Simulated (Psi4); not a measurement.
# Nuclear repulsion and electron count by hand

System: CHO2, doublet, at a GFN2-xTB geometry. Level: R2SCAN/STO-3G run with Psi4. Sums are taken with unrounded values, so a last digit can differ.

Coordinates (Å):

```
atom         x         y         z
----  --------  --------  --------
O1     1.15623  -0.01313   0.00983
C2    -0.02457   0.19152   0.00046
O3    -1.11548  -0.30453  -0.01059
H4    -0.17860   1.39212   0.00333
```

**Question.** Work out the nuclear repulsion energy and the numbers of alpha and beta electrons.

**Answer.** In atomic units each pair adds Z_i Z_j / r_ij, with r in bohr (1 bohr = 0.529177 Å).
| pair | r (Å) | r (bohr) | Z_i Z_j | term (Eh) |
|---|---|---|---|---|
| O1-C2 | 1.1984 | 2.2647 | 48 | 21.1945 |
| O1-O3 | 2.2904 | 4.3283 | 64 | 14.7865 |
| O1-H4 | 1.9382 | 3.6626 | 8 | 2.1842 |
| C2-O3 | 1.1984 | 2.2647 | 48 | 21.1945 |
| C2-H4 | 1.2104 | 2.2874 | 6 | 2.6231 |
| O3-H4 | 1.9382 | 3.6626 | 8 | 2.1842 |
The sum is 64.1671 Eh; Psi4 gives 64.1671 Eh. The atomic numbers add up to 23, so at charge +0 there are 23 electrons; multiplicity 2 means 1 unpaired, so 12 alpha and 11 beta.
